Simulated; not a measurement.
All-electron atom: Es XXVI in [Xe] 4f14 5d6.

Method: scalar-relativistic Kohn-Sham, LDA (Slater exchange, VWN5 correlation), spin-polarised, spherical densities, finite nucleus; open shells are filled with parallel spins first (spin-orbit coupling, left out, can overturn this in heavy ions); Fermi nuclear charge, rms radius 5.85 fm (estimated from 0.836 A^(1/3) + 0.57 fm); computed with a radial shooting solver on a logarithmic mesh with Libxc functionals.

Energy parts (Ry):
total: -67085.8062
kinetic: 81591.8121
electron-nucleus: -168774.8114
Hartree: 21092.5776
exchange-correlation: -995.3844

Orbitals (lengths in bohr, moments of r in powers of bohr; <r^-3> diverges for s and p1/2):
orbital  occ.  eigenvalue (Ry)  <r^-3>      <r>
1s up       1        -10255.46       -  0.01221
1s down     1        -10255.45       -  0.01221
2s up       1        -2012.094       -  0.05118
2s down     1        -2012.000       -  0.05118
2p up       3        -1634.934   65280  0.04874
2p down     3        -1634.849   65280  0.04873
3s up       1        -554.5301       -   0.1322
3s down     1        -554.4763       -   0.1322
3p up       3        -451.5383   16320   0.1382
3p down     3        -451.4821   16320   0.1381
3d up       5        -371.9658    1688   0.1261
3d down     5        -371.8891    1688   0.1261
4s up       1        -180.5780       -   0.2834
4s down     1        -180.4852       -   0.2834
4p up       3        -146.8560    4508   0.3080
4p down     3        -146.7626    4508   0.3080
4d up       5        -116.4754   433.0   0.3175
4d down     5        -116.3674   433.3   0.3173
4f up       7        -85.69093   100.6   0.3058
4f down     7        -85.58167   100.7   0.3055
5s up       1        -74.52451       -   0.5588
5s down     1        -74.15531       -   0.5579
5p up       3        -62.93508    1321   0.6179
5p down     3        -62.52368    1327   0.6173
5d up       5        -51.52302   120.1   0.6754
5d down     1        -51.10095   120.3   0.6755
6s up       0        -40.04837       -   0.9742
6s down     0        -39.76949       -   0.9779
6p up       0        -35.14530   532.8    1.068
6p down     0        -34.91486   526.0    1.073

The highest occupied level is 5d down at -695.26 eV. Summed over all electrons, <r^2> = 10.21 bohr^2, which gives a Langevin (diamagnetic) susceptibility term of -8.08 x 10^-6 cm^3/mol. The density falls to 0.001 e/bohr^3 at r = 1.58 bohr. The electron density at the nucleus is 1.25e+07 e/bohr^3 (large components only). The spin density at the nucleus is -134.0 e/bohr^3 (1s -8.2, 2s -34.3, 3s 2.2, 4s 15.6, 5s -109.4). Spin moment in Bohr magnetons: 4. For comparison, the ionisation energy in NIST's Atomic Spectra Database is 705 eV (theoretical). In exact Kohn-Sham theory the highest level is minus the ionisation energy, but local and semilocal functionals leave it too shallow, through self-interaction and a potential that decays too fast; potentials with the right tail come closer.

The run behind this needed 0.3 s of wall time on one thread (processor not recorded).
